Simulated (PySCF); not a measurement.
**A single-point calculation**

Ra(HCS2)2 (singlet). PySCF 2.14.0, RKS PBE0, Ra CRENBL with ECP78, S def2-SVP, C def2-SVP, H def2-SVP; non-relativistic Hamiltonian with scalar-relativistic core potentials where named; density fitting; no spin-orbit coupling. Purpose: singlet excitations, Tamm-Dancoff PBE0.

```python
mol = gto.M(atom='''
Ra    -0.00000     0.00000    -0.00000
S      1.09556     1.09556     2.78598
S     -1.09556    -1.09556     2.78598
C     -0.00000     0.00000     3.47643
H     -0.00000     0.00000     4.57833
S      1.09556    -1.09556    -2.78598
S     -1.09556     1.09556    -2.78598
C      0.00000    -0.00000    -3.47643
H      0.00000    -0.00000    -4.57833''',
    basis={'Ra': 'CRENBL', 'S': 'def2-SVP', 'C': 'def2-SVP', 'H': 'def2-SVP'},
    ecp={'Ra': 'CRENBL'},
    charge=0, spin=0)
mf = dft.RKS(mol, xc='PBE0')
mf.grids.atom_grid = (50, 194)
mf = mf.density_fit()  # fitting sets: Ra AutoAux, S def2-universal-JKFIT, C def2-universal-JKFIT, H def2-universal-JKFIT
mf.conv_tol = 1e-08; mf.max_cycle = 55
mf.kernel(dm0)  # dm0: converged density of the relaxed state
td = mf.TDA(); td.nstates = 8; td.kernel()
```

Run from Python with OMP_NUM_THREADS=4; the lines above give its settings. Where DIIS fails, smearing, a level shift and second-order steps follow.
It took 54 s on 4 threads of Arm Neoverse V2 (shared host), from an already converged density.

(1) Where do the frontier levels lie, over both spins?

(2) What are the Mulliken charges and spins?

(3) Which singlet excitations follow (Tamm-Dancoff, 8 states)?

The geometry was relaxed with B3LYP (Ra CRENBL with ECP78, S def2-SVP, C def2-SVP, H def2-SVP).

Results:

(1) HOMO -6.67 eV, LUMO -2.08 eV. 

(2) 
```json
{"atom": "Ra1", "charge (e)": "1.142", "spin (e)": "0.000"}
{"atom": "S2", "charge (e)": "-0.294", "spin (e)": "0.000"}
{"atom": "S3", "charge (e)": "-0.294", "spin (e)": "0.000"}
{"atom": "C4", "charge (e)": "-0.121", "spin (e)": "0.000"}
{"atom": "H5", "charge (e)": "0.139", "spin (e)": "0.000"}
{"atom": "S6", "charge (e)": "-0.294", "spin (e)": "0.000"}
{"atom": "S7", "charge (e)": "-0.294", "spin (e)": "0.000"}
{"atom": "C8", "charge (e)": "-0.121", "spin (e)": "0.000"}
{"atom": "H9", "charge (e)": "0.139", "spin (e)": "0.000"}
```

(3) 
```json
{"state": "1", "eV": "3.23", "oscillator strength": "0.0001"}
{"state": "2", "eV": "3.23", "oscillator strength": "0.0001"}
{"state": "3", "eV": "3.35", "oscillator strength": "0.0000"}
{"state": "4", "eV": "3.35", "oscillator strength": "0.0000"}
{"state": "5", "eV": "4.21", "oscillator strength": "0.0037"}
{"state": "6", "eV": "4.21", "oscillator strength": "0.0037"}
{"state": "7", "eV": "4.22", "oscillator strength": "0.0235"}
{"state": "8", "eV": "4.32", "oscillator strength": "0.0000"}
```
Functionals without range separation put charge-transfer states too low; the basis has no diffuse functions.
